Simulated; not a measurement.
The cluster Si6C. Total charge 0; triplet. Geometry PBE0-D4/def2-SVP, that of the neutral singlet; atoms count from 1.

```xyz
7

Si   -1.3231    0.3271   -1.7861
Si   -0.6768   -2.0729    0.5417
Si    1.4559    1.5467    1.1907
Si    1.1483   -0.7260    0.8425
Si   -1.0285    0.5428    0.8453
Si    0.6527    1.1147   -0.9422
C    -0.2284   -0.7324   -0.6918
```

At PBE0-D4/def2-TZVP a singlet of charge 0 lies 2.04 eV below the triplet at the same geometry. The structure comes from a short search, and lower isomers may exist.

Problem. Estimate the Mulliken populations from the PBE0/def2-TZVP orbitals of the program.

Solution. 
```
atom  charge (e)  spin (α − β)
 Si1        0.06          0.50
 Si2        0.09          0.20
 Si3       -0.07          0.65
 Si4        0.07          0.09
 Si5        0.01         -0.04
 Si6        0.02          0.53
  C7       -0.18          0.09
```
Mulliken values and Mayer orders depend strongly on the basis.

Problem. Where does the spin sit?

Solution. Summed by element: Si 1.91, C 0.09, of 2 unpaired in all. Largest on single atoms: Si3 0.65, Si6 0.53, Si1 0.50.

Problem. And the Mayer bond orders between bonded heavy atoms (over 0.3)?

Solution. Si1–Si5 0.46 (2.66 Å); Si1–Si6 0.77 (2.29 Å); Si1–C7 0.98 (1.88 Å); Si2–Si4 0.83 (2.29 Å); Si2–Si5 0.52 (2.66 Å); Si2–C7 0.91 (1.88 Å); Si3–Si4 0.89 (2.32 Å); Si3–Si5 0.55 (2.70 Å); Si3–Si6 0.83 (2.32 Å); Si4–Si5 0.54 (2.52 Å); Si4–Si6 0.42 (2.61 Å); Si4–C7 0.62 (2.06 Å); Si5–Si6 0.46 (2.52 Å); Si5–C7 0.51 (2.15 Å); Si6–C7 0.60 (2.06 Å).
